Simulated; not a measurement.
Two structures of CCl4F3Si, doublet, reached by relaxing down either side of one saddle point (PBE0-D4/def2-TZVP). Energies are electronic, without zero-point energy. Program: an electronic-structure code. Basis: def2-TZVPP and def2-QZVPP. Cores are frozen in the correlated methods; orbitals are unrestricted. Extrapolation: Hartree–Fock as exp(−7.88 √X), correlation as X^−2.97. First:

```csv
atom,x (Å),y (Å),z (Å)
Cl1,-0.0846,0.0221,-0.5687
Si2,-0.4065,0.0542,-2.5662
Cl3,-0.2027,-1.8143,-3.3090
Cl4,-2.2761,0.7279,-2.9340
Cl5,0.9391,1.2810,-3.4432
C6,0.4625,-0.0597,2.9142
F7,1.4046,-0.9447,3.1412
F8,-0.6700,-0.4091,3.4778
F9,0.8335,1.1426,3.2876
```

Second:

```json
{"atom": "Cl1", "x (Å)": "0.1454", "y (Å)": "-0.0094", "z (Å)": "0.8843"}
{"atom": "Si2", "x (Å)": "-0.4235", "y (Å)": "0.0597", "z (Å)": "-2.6843"}
{"atom": "Cl3", "x (Å)": "-0.2171", "y (Å)": "-1.8319", "z (Å)": "-3.4205"}
{"atom": "Cl4", "x (Å)": "-2.3134", "y (Å)": "0.7373", "z (Å)": "-3.0477"}
{"atom": "Cl5", "x (Å)": "0.9341", "y (Å)": "1.2964", "z (Å)": "-3.5736"}
{"atom": "C6", "x (Å)": "0.4162", "y (Å)": "-0.0543", "z (Å)": "2.6236"}
{"atom": "F7", "x (Å)": "1.3598", "y (Å)": "-0.9319", "z (Å)": "2.9142"}
{"atom": "F8", "x (Å)": "-0.6951", "y (Å)": "-0.4015", "z (Å)": "3.2479"}
{"atom": "F9", "x (Å)": "0.7935", "y (Å)": "1.1356", "z (Å)": "3.0559"}
```

Task: Which bonds change from the first to the second?

Result: SiCl₄ ([Cl][Si]([Cl])([Cl])[Cl]) + CF₃ ([F][C]([F])[F]) → CClF₃ ([F][C]([F])([F])[Cl]) + SiCl₃ ([Cl][Si]([Cl])[Cl]); bonds formed: Cl1–C6; bonds broken: Cl1–Si2.

Task: Give the saddle point's structure and its height above each. (An estimate is asked for; the value comes from the calculation.)

Result: Computed: 31.15 kcal/mol above the first and 8.01 kcal/mol above the second (CCSD(T) at an estimated basis limit (MP2 extrapolated from triple and quadruple zeta, plus CCSD(T) − MP2 in triple zeta)).
Cl1  (0.057, 0.004, 0.321)
Si2  (-0.337, 0.046, -2.132)
Cl3  (-0.129, -1.841, -2.862)
Cl4  (-2.222, 0.725, -2.485)
Cl5  (1.023, 1.283, -3.002)
C6  (0.353, -0.046, 2.225)
F7  (1.294, -0.925, 2.486)
F8  (-0.766, -0.393, 2.820)
F9  (0.727, 1.148, 2.629)
(Å)

No T1 diagnostic of these runs exceeds 0.015. ⟨S²⟩ of the unrestricted Hartree–Fock references: 0.75 to 0.82 (a pure state has 0.75). The unrestricted reference is spin-contaminated, which hurts MP2 most.

Radical steps of this kind take place in plasma deposition and etching.

Labels in which every atom is bracketed show which atoms are joined, not bond orders.

For scale, one of the runs: CCSD(T)/def2-TZVPP, 334 basis functions, launched by `dft run in.yaml --threads 4 --pin off --events-out ev --progress --plain --max-ram 66560MiB --backend cuda --devices 0, --max-vram 37GiB`. Time: 74 s of wall clock on 4 CPU threads of an AMD EPYC 7R13 and a share of one NVIDIA H100; the host was shared. Peak host memory: 0.92 GiB.
